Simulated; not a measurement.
Initial-state core-level shifts of the astatine ion At3+ when its valence configuration changes from [Hg] 6p2. Method: Dirac Kohn-Sham, BLYP, spin-unpolarised, spherical densities, point nucleus; open shells are shared between the two j in proportion to 2j + 1; computed with a radial shooting solver on a logarithmic mesh with Libxc functionals. Shifts are changes of the shell-averaged eigenvalues in eV (positive: less bound).

\begin{tabular}{lrrrr}
valence & 1s & 2s & 5s & 5p \\ \hline
[Xe] 4f14 5d10 6s1 6p3 & -1.776 & -1.727 & -1.691 & -1.664 \\
[Xe] 4f14 5d9 6s2 6p3 & -7.288 & -7.589 & -6.513 & -6.111 \\
[Xe] 4f14 5d10 6s1.5 6p2.5 & -0.893 & -0.868 & -0.850 & -0.837 \\
[Xe] 4f13.5 5d10 6s2 6p2.5 & -11.636 & -12.566 & -5.879 & -5.055 \\
[Xe] 4f13.5 5d10 6s1 6p3.5 & -13.392 & -14.273 & -7.547 & -6.694 \\
[Xe] 4f12.5 5d10 6s2 6p3.5 & -35.452 & -38.322 & -17.704 & -15.229 \\
[Xe] 4f13.5 5d9.5 6s2 6p3 & -15.323 & -16.409 & -9.156 & -8.127 \\
[Xe] 4f13.5 5d10 6p4.5 & -15.113 & -15.946 & -9.180 & -8.297 \\
[Xe] 4f13 5d10 6s2 6p3 & -23.455 & -25.341 & -11.781 & -10.131 \\
\end{tabular}

Time and hardware: 10 timed runs behind this needed 0.2 to 0.21 s of wall time each (median 0.21 s), on one thread (processor not recorded).
